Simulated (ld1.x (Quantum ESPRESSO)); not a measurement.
**gold: PAW pseudisation with PBEsol, scalar-relativistic reference atom.**

The input file (ld1.x (Quantum ESPRESSO) 7.5):

```
&input
   title='Au', zed=79., rel=1, dft='PBESOL', iswitch=3,
   config='[Xe] 4f14 5d10 6s1 6p0',
   nld=3, rlderiv=2.20, eminld=-10.0, emaxld=5.0, deld=0.04
 /
 &inputp
   pseudotype=3, lpaw=.true., tm=.true., lloc=-2, rcloc=1.35,
   nlcc=.true., new_core_ps=.true., rcore=0.75,
   which_augfun='BESSEL', rmatch_augfun=0.95,
   file_pseudopw='Au.UPF', file_wfcaegen='ae.wfc', file_wfcncgen='nc.wfc', file_beta='beta', file_chi='chi', file_wfcusgen='us.wfc'
 /
6
5S  1  0   2.00   0.00  1.25  1.45  0.0
6S  2  0   1.00   0.00  1.25  1.45  0.0
5P  2  1   6.00   0.00  1.55  2.00  0.0
6P  3  1   0.00   0.00  1.55  2.00  0.0
5D  3  2  10.00   0.00  1.50  1.80  0.0
5D  3  2   0.00   3.25  1.50  1.80  0.0
 &test
   configts(1)='5s2 5p6 5d10 6s1 6p0'
 /
```

Command:

```bash
ld1.x < Au.in > Au.out
```

Output (shortened: banner, matrices, multipoles, cross overlaps and the repeated all-electron block are left out):

```
Program LD1 v.7.5
     --------------------------- All-electron run ----------------------------

     Au
     scalar relativistic calculation

     atomic number is 79.00
     dft =PBESOL   lsd =0 sic =0 latt =0  beta=0.20 tr2=1.0E-14
     Exchange-correlation= PBESOL
                           (   1   4  10   8   0   0   0)
     mesh =1279 r(mesh) = 100.03820 a.u. xmin = -7.00 dx = 0.01250
     1 Ry =  13.60569312 eV, c = 137.03599908

     n l     nl                  e(Ry)          e(Ha)          e(eV)
     1 0     1S 1( 2.00)     -5935.7576     -2967.8788    -80760.0967
     2 0     2S 1( 2.00)     -1047.3077      -523.6538    -14249.3469
     2 1     2P 1( 6.00)      -905.3791      -452.6896    -12318.3104
     3 0     3S 1( 2.00)      -247.1762      -123.5881     -3363.0041
     3 1     3P 1( 6.00)      -206.0203      -103.0101     -2803.0489
     4 0     4S 1( 2.00)       -53.6236       -26.8118      -729.5858
     4 1     4P 1( 6.00)       -40.1299       -20.0650      -545.9954
     3 2     3D 1(10.00)      -162.0761       -81.0381     -2205.1580
     5 0     5S 1( 2.00)        -7.9699        -3.9850      -108.4366
     5 1     5P 1( 6.00)        -4.3955        -2.1978       -59.8042
     4 2     4D 1(10.00)       -23.9421       -11.9710      -325.7487
     4 3     4F 1(14.00)        -5.9675        -2.9838       -81.1921
     5 2     5D 1(10.00)        -0.5072        -0.2536        -6.9013
     6 0     6S 1( 1.00)        -0.4263        -0.2131        -5.7999
     6 1     6P 1( 0.00)        -0.0516        -0.0258        -0.7020

     final scf error:  5.2E-15 reached in  36 iterations

     Etot =  -38013.230814 Ry,  -19006.615407 Ha, -517196.353070 eV

     Ekin =   42540.318734 Ry,   21270.159367 Ha,  578790.522046 eV
     Encl =  -94610.850843 Ry,  -47305.425422 Ha,-1287246.202682 eV
     Eh   =   14771.373626 Ry,    7385.686813 Ha,  200974.776560 eV
     Exc  =    -714.072330 Ry,    -357.036165 Ha,   -9715.448995 eV

     normalization and overlap integrals

     s(1S/1S) =  1.000000  <r> =   0.0169  <r2> =    0.0004  r(max) =   0.0104
     s(2S/2S) =  1.000000  <r> =   0.0711  <r2> =    0.0060  r(max) =   0.0604
     s(2P/2P) =  1.000000  <r> =   0.0643  <r2> =    0.0050  r(max) =   0.0501
     s(3S/3S) =  1.000000  <r> =   0.1839  <r2> =    0.0387  r(max) =   0.1704
     s(3P/3P) =  1.000000  <r> =   0.1852  <r2> =    0.0398  r(max) =   0.1683
     s(4S/4S) =  1.000000  <r> =   0.4071  <r2> =    0.1870  r(max) =   0.3841
     s(4P/4P) =  1.000000  <r> =   0.4337  <r2> =    0.2138  r(max) =   0.4038
     s(3D/3D) =  1.000000  <r> =   0.1677  <r2> =    0.0329  r(max) =   0.1378
     s(5S/5S) =  1.000000  <r> =   0.9266  <r2> =    0.9637  r(max) =   0.8441
     s(5P/5P) =  1.000000  <r> =   1.0729  <r2> =    1.3036  r(max) =   0.9565
     s(4D/4D) =  1.000000  <r> =   0.4585  <r2> =    0.2429  r(max) =   0.4088
     s(4F/4F) =  1.000000  <r> =   0.4987  <r2> =    0.3016  r(max) =   0.3746
     s(5D/5D) =  1.000000  <r> =   1.6192  <r2> =    3.1812  r(max) =   1.2129
     s(6S/6S) =  1.000000  <r> =   2.8452  <r2> =    9.3488  r(max) =   2.3234
     s(6P/6P) =  1.000000  <r> =   5.0741  <r2> =   31.6865  r(max) =   3.5539

     ------------------------ End of All-electron run ------------------------

     --------------------- Generating PAW atomic setup --------------------

      Generating local potential from pseudized AE potential:
      Matching radius rcloc =   1.3500
      Enforcing V''(0)=0 (lloc=-2)

      Local pseudo, rcloc= 1.357 Estimated cut-off energy=    17.52 Ry

      Computing core charge for nlcc:

       r > 0.75 : true rho core
      Core charge pseudized with two Bessel functions
      Integrated core pseudo-charge :  30.26
      Wfc-us  5S rcutus= 1.463  Estimated cut-off energy=    25.89 Ry
      Wfc-us  6S rcutus= 1.463  Estimated cut-off energy=    51.64 Ry
      Wfc-us  5P rcutus= 2.025  Estimated cut-off energy=    21.63 Ry
      Wfc-us  6P rcutus= 2.025  Estimated cut-off energy=    40.29 Ry
      Wfc-us  5D rcutus= 1.787  Estimated cut-off energy=    36.23 Ry
      Wfc-us  5D rcutus= 1.787  Estimated cut-off energy=    63.32 Ry

     Required augmentation: BESSEL   radius:    0.950000
     Suggested rho cutoff for augmentation: 108.52 Ry

     Estimated PAW energy = -951.937968 Ryd

     ------------------- End of pseudopotential generation -------------------

     Computing logarithmic derivative in   2.19640
     Computing logarithmic derivative in   2.19640
     Computing the partial wave expansion
     R is outside the sphere for l=    0 j= 0.00
     R is outside the sphere for l=    0 j= 0.00
     R is outside the sphere for l=    1 j= 0.00
     R is outside the sphere for l=    1 j= 0.00
     R is outside the sphere for l=    2 j= 0.00
     R is outside the sphere for l=    2 j= 0.00

     ---------------------- Testing the pseudopotential ----------------------

     Au
     scalar relativistic calculation

     atomic number is 79.00   valence charge is 19.00
     dft = SLA  PW   PSX  PSC   lsd =0 sic =0 latt =0  beta=0.20 tr2=1.0E-14
     mesh =1279 r(mesh) = 100.03820 xmin = -7.00 dx = 0.01250

     n l     nl             e AE (Ry)        e PS (Ry)    De AE-PS (Ry)
     1 0     5S   1( 2.00)       -7.96994       -7.96993       -0.00001
     2 1     5P   1( 6.00)       -4.39553       -4.39550       -0.00002
     3 2     5D   1(10.00)       -0.50724       -0.50723       -0.00001
     2 0     6S   1( 1.00)       -0.42628       -0.42628       -0.00000
     3 1     6P   1( 0.00)       -0.05160       -0.05160        0.00000

     eps = 3.8E-16  iter = 13

     Etot =  -38013.230814 Ry,  -19006.615407 Ha, -517196.353070 eV
     Etotps =  -951.937944 Ry,    -475.968972 Ha,  -12951.775544 eV

     Ekin =     461.837834 Ry,     230.918917 Ha,    6283.623836 eV
     Encl =    -933.395461 Ry,    -466.697731 Ha,  -12699.492208 eV
     Ehrt =     233.692081 Ry,     116.846040 Ha,    3179.542739 eV
     Ecxc =    -714.072398 Ry,    -357.036199 Ha,   -9715.449911 eV
     (Ecc =    -132.772269 Ry,     -66.386135 Ha,   -1806.458752 eV)

     ---------------------- End of pseudopotential test ----------------------
```

The ghost test of this file was not conclusive. Its overlap operator is not positive definite in a basis up to 400 Ry (lowest eigenvalue p -0.23, d -3.36), so the file is unfit for use: the generalised eigenproblem breaks down once the basis is large enough, and its test numbers describe a broken file.

Generation and configuration tests took about 2.2 s on one core of a shared server CPU.

Transferability test of the new file with ld1.x, input:

```
&input
   title='Au', zed=79., rel=1, dft='PBESOL', iswitch=2,
   config='[Xe] 4f14 5d10 6s1 6p0'
 /
 &test
   file_pseudo='Au.UPF', nconf=8,
   configts(1)='5s2 5p6 5d10 6s1 6p0',
   configts(2)='5s2 5p6 5d10 6s0 6p0',
   configts(3)='5s2 5p6 5d9 6s0 6p0',
   configts(4)='5s2 5p6 5d8 6s0 6p0',
   configts(5)='5s2 5p5 5d10 6s1 6p0',
   configts(6)='5s2 5p6 5d10 6s0.5 6p0',
   configts(7)='5s2 5p6 5d7 6s0 6p0',
   configts(8)='5s2 5p6 5d10 6s0 6p1'
 /
```

```bash
ld1.x < Au.test.in > Au.test.out
```

Pseudopotential blocks of its output, shortened (energy terms left out):

```
     ---------------------- Testing the pseudopotential ----------------------

     n l     nl             e AE (Ry)        e PS (Ry)    De AE-PS (Ry)
     1 0     5S   1( 2.00)       -7.96994       -7.96993       -0.00001
     2 1     5P   1( 6.00)       -4.39553       -4.39550       -0.00002
     3 2     5D   1(10.00)       -0.50724       -0.50723       -0.00001
     2 0     6S   1( 1.00)       -0.42628       -0.42628       -0.00000
     3 1     6P   1( 0.00)       -0.05160       -0.05160        0.00000

     eps = 1.5E-15  iter = 12

     Etot =  -38013.230814 Ry,  -19006.615407 Ha, -517196.353070 eV
     Etotps =  -951.937945 Ry,    -475.968973 Ha,  -12951.775558 eV

     ---------------------- End of pseudopotential test ----------------------

          ---------------------- Testing the pseudopotential ----------------------

     n l     nl             e AE (Ry)        e PS (Ry)    De AE-PS (Ry)
     1 0     5S   1( 2.00)       -8.59552       -8.59208       -0.00343
     2 1     5P   1( 6.00)       -5.02497       -5.01857       -0.00639  !
     3 2     5D   1(10.00)       -1.12868       -1.12826       -0.00041
     2 0     6S   1( 0.00)       -0.97196       -0.97263        0.00067
     3 1     6P   1( 0.00)       -0.48608       -0.48915        0.00307

     eps = 3.4E-15  iter = 20

     Etot =  -38012.537066 Ry,  -19006.268533 Ha, -517186.914144 eV
     Etotps =  -951.243606 Ry,    -475.621803 Ha,  -12942.328586 eV
     dEtot_ae =       0.693748 Ry
     dEtot_ps =       0.694340 Ry,   Delta E=      -0.000591 Ry

     ---------------------- End of pseudopotential test ----------------------
```

The test run then stopped with an error in new_paw_hamiltonian: “negative rho”.
